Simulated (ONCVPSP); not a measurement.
Transferability test, ONCV potential for Es

einsteinium, optimised norm-conserving Vanderbilt (ONCV), made with ONCVPSP 4.0.1 (revPBE, scalar-relativistic). Core [Xe] 4f14 5d10, reference 5f11 6s2 6p6 7s2. Waves: 6s+7s: rc 2.25 bohr, ncon 4, nbas 7, qcut 6.6 1/bohr, 2 projectors; 6p: rc 1.70 bohr, ncon 5, nbas 8, qcut 4.1 1/bohr, 2 projectors, debl 2.3 Ha; d scattering state at 0.22 Ha: rc 1.75 bohr, ncon 4, nbas 7, qcut 4.8 1/bohr, 1 projector; 5f: rc 1.50 bohr, ncon 4, nbas 9, qcut 10.8 1/bohr, 2 projectors, debl 3.4 Ha. Local part: polynomial inside 1.20 bohr (lpopt 5, dvloc0 -1 Ha). Core correction: Teter function, fcfact 4.25, rcfact 1.45.

In the d channel the program set the typed energies aside and used 0.050 Ha.

Energies are relative to the spin-unpolarised reference configuration 5f11 6s2 6p6 7s2; without spin polarisation the order of configurations can differ from experiment.

| valence configuration | charge | ΔE all-electron (eV) | error AE − PS (meV) |
| --- | --- | --- | --- |
| 5f11 6s2 6p6 7s0 | +2 | 18.893 | -13 |
| 5f10 6s2 6p6 7s0 | +3 | 45.174 | +17 |

Problem. What are ΔE and the potential's error for 5f11 6s2 6p5 7s2?

Solution. ΔE = 29.502 eV all-electron; the error (AE − PS) is -72 meV.

Problem. What are ΔE and the potential's error for 5f11 6s2 6p6 7s1?

Solution. ΔE = 6.555 eV all-electron; the error (AE − PS) is -4.8 meV.

Levels in the configuration 5f11 6s2 6p5 7s2:

```tsv
level	all-electron (eV)	pseudo (eV)
5f	-15.357	-15.355
6s	-69.083	-69.035
6p	-34.874	-34.902
7s	-10.805	-10.800
```

Note: ghosts flagged at negative energy: s at -136.7 eV; GHOST(+) flagged for d at 35.3 eV, p at 89.1 eV. A true bound ghost makes a file unfit for plane-wave use.

The ONCVPSP run behind this took 9.2 s of wall time on one thread (processor not recorded).
